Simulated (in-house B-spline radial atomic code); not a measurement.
Response of Rn⁸⁺ as one setting changes: the share of exact exchange in a PBE hybrid. A dash marks a strongly mixed or unbound state. Computed with a B-spline radial code for spherical atoms: linear response of the closed shell [Xe] 4f14 5d10 with the functional's adiabatic kernel; scalar-relativistic (spin-free one-electron X2C), finite nucleus, no spin-orbit coupling, no double excitations, S, P, D and F terms only; shells from n = 3 respond. Only terms of natural parity with L up to 3 were computed.

Spin-orbit coupling is strong here, so these LS terms don't match observed levels.

```
share of exact exchange in a PBE hybrid  lowest 1P (eV)  lowest 3P, Tamm-Dancoff (eV)  minus highest occupied level (eV)  α (bohr³)
                                      0   5d → 6p 56.54                 5d → 6p 54.44                             146.44       1.53
                                    0.1   5d → 6p 56.96                 5d → 6p 54.85                             147.65      1.523
                                    0.2               ?                             ?                                  ?          ?
                                    0.3   5d → 6p 57.79                 5d → 6p 55.65                             150.08       1.51
                                    0.4   5d → 6p 58.21                 5d → 6p 56.05                             151.30      1.503
                                    0.5   5d → 6p 58.62                 5d → 6p 56.44                             152.52      1.497
                                    0.6   5d → 6p 59.03                 5d → 6p 56.84                             153.74      1.491
                                    0.7   5d → 6p 59.44                 5d → 6p 57.23                             154.97      1.485
                                    0.8   5d → 6p 59.85                 5d → 6p 57.63                             156.19      1.479
                                    0.9               ?                             ?                                  ?          ?
                                      1   5d → 6p 60.66                 5d → 6p 58.41                             158.66      1.467
```

(1) What belongs in the row for 0.2?

(2) What belongs in the row for 0.9?

Results:

(1) lowest 1P (eV): 5d → 6p 57.38; lowest 3P, Tamm-Dancoff (eV): 5d → 6p 55.25; minus highest occupied level (eV): 148.86; α (bohr³): 1.516.

(2) lowest 1P (eV): 5d → 6p 60.26; lowest 3P, Tamm-Dancoff (eV): 5d → 6p 58.02; minus highest occupied level (eV): 157.43; α (bohr³): 1.473.

Cost: 5 timed runs behind this took 8.3 to 11 s of wall time each (median 11 s), on one thread of Arm Neoverse N1. The hosts were shared with other jobs, which can slow a run.
